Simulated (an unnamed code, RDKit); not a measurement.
System: C$_{4}$H$_{5}$NOS (charge 0, singlet). SMILES: n1c(csc1)OC

Atoms: C1, O2, C3, C4, S5, C6, N7, H8, H9, H10, H11, H12. Bonds: C1-O2, C1-H8, C1-H9, C1-H10, O2-C3, C3-C4, C3-N7, C4-S5, C4-H11, S5-C6, C6-N7, C6-H12.

Optimised bond lengths (Å) and angles (degrees) at several levels: UFF with RDKit; B3LYP-D3(BJ)/def2-TZVP with the unnamed code; PBE0/def2-TZVP with the unnamed code.

| coordinate | UFF | B3LYP-D3(BJ)/def2-TZVP | PBE0/def2-TZVP |
|---|---|---|---|
| C1-O2 | 1.422 | (withheld) | 1.418 |
| C1-H8 | 1.111 | (withheld) | 1.092 |
| C1-H9 | 1.109 | (withheld) | 1.089 |
| O2-C3 | 1.397 | (withheld) | 1.338 |
| C3-C4 | 1.389 | (withheld) | 1.370 |
| C3-N7 | 1.362 | (withheld) | 1.357 |
| C4-S5 | 1.681 | (withheld) | 1.703 |
| C4-H11 | 1.082 | (withheld) | 1.077 |
| O2-C1-H8 | 110.0 | (withheld) | 111.2 |
| O2-C1-H9 | 109.2 | (withheld) | 105.6 |

### Question
Complete the blanks.

### Answer

- C1-O2, B3LYP-D3(BJ)/def2-TZVP: 1.429
- C1-H8, B3LYP-D3(BJ)/def2-TZVP: 1.091
- C1-H9, B3LYP-D3(BJ)/def2-TZVP: 1.087
- O2-C3, B3LYP-D3(BJ)/def2-TZVP: 1.344
- C3-C4, B3LYP-D3(BJ)/def2-TZVP: 1.371
- C3-N7, B3LYP-D3(BJ)/def2-TZVP: 1.365
- C4-S5, B3LYP-D3(BJ)/def2-TZVP: 1.716
- C4-H11, B3LYP-D3(BJ)/def2-TZVP: 1.075
- O2-C1-H8, B3LYP-D3(BJ)/def2-TZVP: 111.0
- O2-C1-H9, B3LYP-D3(BJ)/def2-TZVP: 105.4
